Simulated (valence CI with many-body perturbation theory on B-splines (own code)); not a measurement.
## Ds VI: calculated level list

Calculated by configuration interaction combined with many-body perturbation theory (CI+MBPT): five valence electrons over a frozen Dirac-Fock core [Rn] 5f14, radial functions for each j: 7 s, 7 p, 8 d, 6 f, 4 g, 1 h, with the one-electron correlation potential Σ1 (screened to all orders), the two-electron term Σ2, the three-electron term Σ3, Breit, model QED; selected single and double excitations, second order for the rest, scaled by the run's own slope (own B-spline code, finite nucleus).

No measured spectrum was set against this ion. As an estimate, terms of the open shell hold to 2 to 4 % of their energy, and close levels can change places; different configurations can be misplaced against each other by 1,000 to 8,000 cm⁻¹. Among the levels kept, up to 1800 cm⁻¹ of a level comes from second order outside the variational space, and about a tenth of that is noise between levels of different J, which matters for small intervals.

Levels 181 to 208 of 208, with energies above the lowest level, (6d3/2^4 6d5/2) J=5/2. "Leading %" is the weight of the configuration and term that name the level; weights of strongly mixed levels are sums over their largest components and can fall short. In the jj column 3d3/2^4 stands for four electrons in 3d with j = 3/2.

| No. | Configuration | Term | J | E (cm⁻¹) | Leading % | Second component | g | Leading jj |
| --- | --- | --- | --- | --- | --- | --- | --- | --- |
| 181 | 6d4.7p | 4F° | 7/2 | 198960 | 19 | 11 % 6d3.7s.7p 4H° | 1.116 | 6d3/2^3 6d5/2 7p3/2 (37 %) |
| 182 | 6d4.7p | 4F° | 5/2 | 199370 | 15 | 13 % 6d4.7p 4D° | 1.196 | 6d3/2^3 6d5/2 7p3/2 (47 %) |
| 183 | 6d4.7p | 4P° | 3/2 | 199970 | 10 | 10 % 6d4.7p 4D° | 1.404 | 6d3/2^3 6d5/2 7p3/2 (58 %) |
| 184 | 6d4.7p | 2G° | 7/2 | 200970 | 9 | 7 % 6d4.7p 4H° | 1.165 | 6d3/2 6d5/2^3 7p1/2 (35 %) |
| 185 | 6d4.7p | 4G° | 11/2 | 201020 | 32 | 22 % 6d4.7p 2H° | 1.182 | 6d3/2^3 6d5/2 7p3/2 (64 %) |
| 186 | 6d4.7p | 4P° | 5/2 | 201040 | 18 | 14 % 6d4.7p 4F° | 1.191 | 6d3/2^3 6d5/2 7p3/2 (72 %) |
| 187 | 6d3.7s.7p | 4I° | 9/2 | 201280 | 22 | 18 % 6d3.7s.7p 2H° | 1.016 | 6d3/2^2 6d5/2 7s 7p1/2 (55 %) |
| 188 | 6d3.7s.7p | 6P° | 3/2 | 201680 | 22 | 12 % 6d3.7s.7p 4S° | 1.686 | 6d3/2^2 6d5/2 7s 7p1/2 (64 %) |
| 189 | 6d4.7p | 4G° | 9/2 | 201930 | 12 | 11 % 6d4.7p 6D° | 1.254 | 6d3/2^3 6d5/2 7p3/2 (44 %) |
| 190 | 6d4.7p | 2F° | 5/2 | 202880 | 20 | 12 % 6d4.7p 2D° | 1.126 | 6d3/2 6d5/2^3 7p1/2 (43 %) |
| 191 | 6d3.7s2 | 2D | 5/2 | 202890 | 63 | 20 % 6d3.7s2 2F | 1.159 | 6d5/2^3 7s^2 (83 %) |
| 192 | 6d4.7p | 2F° | 7/2 | 203120 | 17 | 6 % 6d4.7p 4G° | 1.116 | 6d3/2^3 6d5/2 7p3/2 (56 %) |
| 193 | 6d4.7p | 4G° | 5/2 | 204230 | 18 | 13 % 6d3.7s.7p 4G° | 0.986 | 6d3/2^2 6d5/2 7s 7p1/2 (42 %) |
| 194 | 6d4.7p | 2G° | 9/2 | 204290 | 25 | 9 % 6d4.7p 6F° | 1.118 | 6d3/2^3 6d5/2 7p3/2 (74 %) |
| 195 | 6d4.7p | 4H° | 11/2 | 204480 | 15 | 7 % 6d3.7s.7p 4G° | 1.144 | 6d3/2 6d5/2^3 7p1/2 (42 %) |
| 196 | 6d4.7p | 4D° | 1/2 | 204490 | 20 | 14 % 6d3.7s.7p 4D° | 0.763 | 6d3/2^3 6d5/2 7p3/2 (29 %) |
| 197 | 6d3.7s.7p | 4H° | 7/2 | 204600 | 20 | 8 % 6d4.7p 6D° | 1.112 | 6d3/2^2 6d5/2 7s 7p1/2 (38 %) |
| 198 | 6d4.7p | 4F° | 3/2 | 204650 | 15 | 10 % 6d3.7s.7p 2D° | 1.062 | 6d3/2 6d5/2^3 7p1/2 (39 %) |
| 199 | 6d4.7p | 4F° | 7/2 | 205610 | 21 | 9 % 6d4.7p 4D° | 1.155 | 6d3/2^3 6d5/2 7p3/2 (70 %) |
| 200 | 6d3.7s.7p | 2D° | 3/2 | 205630 | 14 | 8 % 6d4.7p 4F° | 1.050 | 6d3/2^2 6d5/2 7s 7p1/2 (35 %) |
| 201 | 6d4.7p | 4P° | 1/2 | 206160 | 20 | 20 % 6d4.7p 4D° | 0.990 | 6d3/2^3 6d5/2 7p3/2 (31 %) |
| 202 | 6d4.7p | 4F° | 5/2 | 206300 | 9 | 7 % 6d4.7p 2F° | 1.024 | 6d3/2^2 6d5/2 7s 7p1/2 (34 %) |
| 203 | 6d3.7s.7p | 6D° | 9/2 | 207490 | 14 | 10 % 6d3.7s.7p 4F° | 1.270 | 6d3/2^2 6d5/2 7s 7p1/2 (39 %) |
| 204 | 6d3.7s.7p | 6P° | 5/2 | 208170 | 27 | 15 % 6d3.7s.7p 4P° | 1.599 | 6d3/2^2 6d5/2 7s 7p1/2 (56 %) |
| 205 | 6d4.7p | 4G° | 7/2 | 208560 | 15 | 8 % 6d4.7p 2G° | 1.056 | 6d3/2 6d5/2^3 7p1/2 (57 %) |
| 206 | 6d4.7p | 4P° | 1/2 | 209180 | 20 | 19 % 6d4.7p 4D° | 1.364 | 6d3/2 6d5/2^3 7p1/2 (52 %) |
| 207 | 6d4.7p | 4D° | 3/2 | 209220 | 23 | 9 % 6d4.7p 2D° | 1.035 | 6d3/2^3 6d5/2 7p3/2 (38 %) |
| 208 | 6d4.7p | 4D° | 5/2 | 210310 | 19 | 10 % 6d4.7p 2D° | 1.039 | 6d3/2^3 6d5/2 7p3/2 (41 %) |

Where two levels of one J and parity lie close, their mixing, g and order are uncertain.

Timing: the run behind this took 16 min of wall time on one thread of Intel Xeon at 2.3 GHz. The host was shared with other jobs.
